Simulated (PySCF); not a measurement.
Someone meant to run PySCF with B3LYP/6-31G, IEF-PCM(water) on C₄H₆, triplet, geometry from GFN2-xTB (a higher spin typed on purpose: for a closed-shell molecule this is an excited state).

Here is a job for PySCF.
```python
from pyscf import gto, scf, dft, solvent

mol = gto.Mole()
mol.atom = '''
    C     1.752156    0.251476   -0.687494
    C     0.650724   -0.063023    0.174551
    C    -0.687601    0.059309   -0.164420
    C    -1.725363   -0.245536    0.671225
    H     2.197628    1.231536   -0.690199
    H     2.198931   -0.497077   -1.319184
    H     0.876362   -0.427372    1.176344
    H    -0.915441    0.421177   -1.159399
    H    -2.747596   -0.133189    0.360350
    H    -1.549378   -0.608430    1.668917
'''
mol.basis = '6-31g'
mol.charge = 0
mol.spin = 2
mol.verbose = 3
mol.build()

mf = dft.UKS(mol)
mf.xc = 'b3lyp'
mf.PCM()
mf.kernel()
```

The log (banner, timings and long lists left out):

```
converged SCF energy = -155.871672918952  <S^2> = 2.0279081  2S+1 = 3.0185481
```

### Question
What went wrong, and how is it mended?

### Answer
mf.PCM() returns a new object, which wasn't kept. The run ends without an error, but with the wrong result: -155.87167 Eh against -155.87404 Eh for the correct input (1.49 kcal/mol). Mend: mf = mf.PCM().
```diff
 mf.xc = 'b3lyp'
-mf.PCM()
+mf = mf.PCM()
+mf.with_solvent.method = 'IEF-PCM'
+mf.with_solvent.eps = 78.3553
 mf.kernel()
```
